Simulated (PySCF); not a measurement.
C3H5, charge +1, singlet, geometry from GFN2-xTB (a state made from the parent by changing its charge). Base run: HF/STO-3G run with PySCF.

Here is a job for PySCF.
```python
from pyscf import gto, scf

mol = gto.M(
    atom='''
C    -0.69578971    0.49112172   -0.86544132
C     0.08060792   -0.42817460   -0.19409622
C     0.62606567   -0.12076032    1.03333018
H    -1.13234765    0.26451903   -1.83240391
H    -0.89805254    1.47384322   -0.45108347
H     0.26404721   -1.40257071   -0.63580060
H     1.23943974   -0.83337271    1.57453633
H     0.46160994    0.84446042    1.50199580
''',
    basis='sto-3g',
    charge=1,
    verbose=4,
)

mf = scf.RHF(mol)
mf.kernel()
mo_i, mo_e, stable_i, stable_e = mf.stability(internal=True, external=True, return_status=True, nroots=6, tol=1e-6)
print('internally stable:', stable_i, ' externally stable:', stable_e)
if not stable_e:
    umf = mf.to_uhf() if not hasattr(mf, 'xc') else mf.to_uks()
    umf.scf_summary = {}
    umf.kernel(umf.make_rdm1(mo_e, umf.mo_occ))
```

The bond that is stretched is that between atoms 4 and 1. A test that says stable can miss a lower solution.

Each row names what was changed in the base input (with any setting that the change needs).

| change | ΔE vs base (eV) | <S^2> | E after following the instability (Eh) | <S^2> there | HOMO-LUMO gap (eV) | stability test says | outcome |
|---|---|---|---|---|---|---|---|
| base | 0.00 | 0.000 | -114.81060 | 0.27 | 12.85 | external instability | converged |
| bond × 1.25 | 1.02 | 0.000 | -114.77264 | 0.24 | 12.96 | external instability | converged |
| bond × 1.5 | 3.07 | 0.000 | -114.69951 | 0.46 | 13.04 | external instability | converged |
| bond × 1.8 | 5.57 | 0.000 | -114.65040 | 1.08 | 12.72 | external instability | converged |
| bond × 2.2 | 8.18 | 0.000 | -114.63172 | 1.34 | 9.71 | external instability | converged |
| bond × 3.0 | - | - | - | - | - | - | not converged |

Where a bond breaks into two radicals, a solution with restricted orbitals usually stops being the lowest and lies too high; an unrestricted one lies lower at the price of spin contamination, which <S^2> shows.
